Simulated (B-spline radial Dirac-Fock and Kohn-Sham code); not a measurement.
**Scattering functions of Rf³¹⁺**

System: Rf³¹⁺, 1s2 2s2 2p6 3s2 3p6 3d10 4s2 4p6 4d10 4f14 5s2 5p6 5d5 (predicted ground configuration).

Model: configuration-average Dirac-Fock orbitals. Program: a radial B-spline solver. f₀ is the Fourier transform of the spherical electron density, S the Waller-Hartree incoherent function, and s = sin θ/λ. The electron scattering factor follows from the Mott-Bethe formula f_e = 0.023934 Å⁻¹·(Z − f₀)/s².

```
s (Å⁻¹)      f₀       S  f_e (Å)
      0  73.000   0.000        –
   0.06  72.789   0.174  207.502
   0.07  72.713   0.236  152.822
   0.09  72.526   0.388   92.998
   0.11  72.295   0.576   62.713
   0.14  71.864   0.923   39.242
   0.17  71.337   1.343   27.050
   0.22  70.257   2.188   16.686
   0.27  68.945   3.185   11.509
   0.34  66.772   4.775    7.708
   0.43  63.529   7.019    5.239
   0.53  59.551   9.611    3.787
   0.67  53.770  13.195    2.678
   0.83  47.466  17.100    1.964
   1.05  40.045  22.082    1.388
   1.31  33.266  27.209    0.987
   1.64  26.866  32.434    0.686
   2.05  21.060  37.702    0.472
   2.57  16.359  43.441    0.318
   3.22  13.279  49.445    0.209
   4.03  10.807  54.887    0.137
   5.04   8.130  59.237    0.090
   6.31   5.948  62.823    0.059
```

f₀ starts at the number of electrons, 73, and has fallen to half at s ≈ 1.19 Å⁻¹. The sum of ⟨r²⟩ over the electrons is 7.983 bohr². For an ion f_e diverges as s goes to zero, because of the net charge.

Values without a named source are computed, but for edge energies of neutral atoms, which are taken from tables.
